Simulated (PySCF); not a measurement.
## A survey of ¹⁷O NMR shifts

Level of theory: NMR shieldings at PBE0/pcSseg-1/GIAO, PBE0-D3(BJ)/def2-SVP structure, in PySCF 2.14 (isolated molecule, fast rotation and ring inversion assumed for equivalent nuclei, a single conformation, relativity neglected).

Shieldings were converted by a linear fit to measured shifts: ¹⁷O: δ = 263.91 − 0.892σ (rms 13.5 ppm, 141 shifts, 14.3 ppm with the 1 outlier that the fit left out vs liquid water, solution or neat liquid). A few per cent of atoms miss by over 2 rms, more outside the fitted compound classes.

Question: Give the ¹⁷O shifts of `O=S1(=O)OCCO1`.

Answer: 
```json
{"compound": "[O:1]=[S:2]1(=[O:3])[O:4][CH2:5][CH2:6][O:7]1", "environment": "O1/3: S=O oxygen (×2)", "δ (ppm)": "191.6"}
{"compound": "[O:1]=[S:2]1(=[O:3])[O:4][CH2:5][CH2:6][O:7]1", "environment": "O4/7: oxygen bonded to C, S, in a 5-membered ring (×2)", "δ (ppm)": "131.1"}
```

Question: Match the shifts 614.4, 358.3, 258.0, 116.5, -34.2 ppm to `C#CC(N)=O`, `CB(C)C[O+](C)[AlH3-]`, `C=CN=C=O`, `c1cocn1`, `CC(=O)C#N`.

Answer: 614.4: CC(=O)C#N (carbonyl oxygen of an acyl cyanide); 358.3: C#CC(N)=O (amide-type carbonyl oxygen); 258.0: c1cocn1 (aromatic ring oxygen); 116.5: C=CN=C=O (carbonyl oxygen); -34.2: CB(C)C[O+](C)[AlH3-] (donor oxygen of a Lewis adduct).

In solution the two oxygens of a carboxylic acid give one averaged line by proton exchange, and hydrogen bonding shields acid and N–H amide carbonyl oxygens by tens of ppm; neither is in these numbers.

Time and hardware: 6 timed runs behind this (PBE0/pcSseg-1 NMR shielding; inputs of 8 to 21 atoms) took 5 to 33 s of wall time each (median 10 s), on one thread of Arm Neoverse N1 or Arm Neoverse V1 (where recorded). Some hosts were shared with other jobs, which can slow a run.
